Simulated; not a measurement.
Reaction (substitution at a C–C bond): `CCB(O)CC` + `C=N` → `C=NC` + `CCB(C)O`

Program: an electronic-structure code. Geometries: PBE0-D4/def2-TZVP. ΔE: electronic, gas phase. CCSD(T)/CBS adds triple-zeta CCSD(T) − MP2 to the extrapolated MP2 energy (def2 sets, frozen cores). This one scheme is used for every species. Functionals use def2-TZVPP. Each species was taken in one conformer, which may not be the lowest.

| level | ΔE (kJ/mol) |
| --- | --- |
| B97M-V | -7.9 |
| r2SCANh | -9.6 |

Q: What does CCSD(T)/CBS give? (Estimate.)

A: the program gave: -1.2 kJ/mol. The listed levels differ from it by -6.7, -8.4 kJ/mol.

Largest T1 diagnostic among the species: 0.012.

In def2-TZVPP, CCSD(T) changes the Hartree–Fock value by +4.4 kJ/mol (the triples alone add −0.3 kJ/mol) and MP2 changes it by +4.0 kJ/mol. From BLYP to BHLYP (50 % exact exchange), in def2-TZVPP and without D4, ΔE moves by +4.8 kJ/mol. The D4 term adds +4.6 kJ/mol with B3LYP and +3.0 kJ/mol with PBE0; it sums over pairs of atoms, weighted by their polarisabilities, and B3LYP, whose exchange is more repulsive, gets the larger term.

B3LYP here is the variant with VWN-RPA as its local correlation; programs differ in this.

CCSD(T)/CBS has its own doubt, a few kJ/mol and more with outer-core shells, so smaller differences from it don't rank the levels.

Wall-clock times of runs on species here (5 to 17 atoms): PBE0-D4/def2-TZVPP single point (4 runs), 0.8 to 3 s each; CCSD(T)/def2-TZVPP single point (4 runs), 2.5 s to 7.4 min each. They ran on 2 to 8 threads of Arm Neoverse V2 or Intel Xeon at 2.8 GHz (where recorded). Some hosts were shared, and the program was a development build.
